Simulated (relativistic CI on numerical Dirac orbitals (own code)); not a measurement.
**Ac³⁺: N4,5 absorption edge**

Computed with this model: Dirac-Coulomb-Breit CI, separate exchange-only KLI orbitals for each configuration, model QED (radiative potential, 1s self-energy scaled to tabulated hydrogen-like ionisation energies), valence Slater integrals scaled by 0.7, multiplet model of core-to-valence dipole absorption; configurations [Xe] 4f14 5d10 6s2 6p6 → [Kr] 4d9 4f14 5s2 5p6 5d10 5f 6s2 6p6; 300 K; Lorentzian 3 eV and Gaussian 0.5 eV FWHM. Energies are those of the free ion, without screening or charge transfer. The branching ratio is the share of the lower-energy edge in the whole absorption, uncertain by about 0.02 where the edges overlap. S is read from ⟨S²⟩ = S(S + 1).

free ion: ground-state S = 0.00, centroid 661.27 eV, branching ratio 0.648. Peaks (eV, height): 649.0 (100), 684.0 (54).

The statistical ratio of this edge is 3/5 = 0.600. Values above it arise where the holes sit mainly in the j = l + 1/2 valence subshell or the ground state has high spin; values below it where core-valence Coulomb terms move weight to the upper edge, as in nearly empty shells. At deep edges of heavy elements the radial integrals of the two core levels differ, which raises the baseline.

Strongest unbroadened transitions for free ion:

| Energy (eV) | Relative strength |
| --- | --- |
| 648.10 | 0.5 |
| 649.03 | 100.0 |
| 683.87 | 54.5 |
